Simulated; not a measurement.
The numbers below are computed, except where a source is named.
Species: W LVIII. Configuration: [Ne] 3s2 3p4 4f1 (not the ground configuration).

Code: a radial shooting solver on a logarithmic mesh with Libxc functionals. Model: Dirac Kohn-Sham, LDA (Slater exchange, Perdew-Wang correlation), spin-unpolarised, spherical densities, point nucleus; open shells fill j = l - 1/2 first.

Energy parts (eV):
total: -343723.18
kinetic: 397574.83
electron-nucleus: -773941.05
Hartree: 37008.74
exchange-correlation: -4365.70

Orbitals (lengths in bohr, moments of r in powers of bohr; <r^-3> diverges for s and p1/2):
| orbital | occ. | eigenvalue (eV) | <r^-3> | <r^2> | <r^4> |
|---|---|---|---|---|---|
| 1s1/2 | 2 | -73717.23 | - | 0.0004631 | 5.819e-07 |
| 2s1/2 | 2 | -16175.14 | - | 0.006912 | 0.00008263 |
| 2p1/2 | 2 | -15704.70 | - | 0.004923 | 0.00004942 |
| 2p3/2 | 4 | -14324.89 | 16690 | 0.006061 | 0.00007107 |
| 3s1/2 | 2 | -6362.436 | - | 0.03962 | 0.002312 |
| 3p1/2 | 2 | -6186.678 | - | 0.03554 | 0.001940 |
| 3p3/2 | 2 | -5827.214 | 4590 | 0.04027 | 0.002460 |
| 4f5/2 | 1 | -2907.527 | 88.35 | 0.09786 | 0.01428 |
| 4f7/2 | 0 | -2894.223 | 84.91 | 0.09923 | 0.01464 |

The highest occupied level is 4f5/2 at -2907.5 eV. The density falls to 0.001 e/bohr^3 at r = 0.76 bohr.

Timing: the run behind this took 0.09 s of wall time on one thread (processor not recorded).
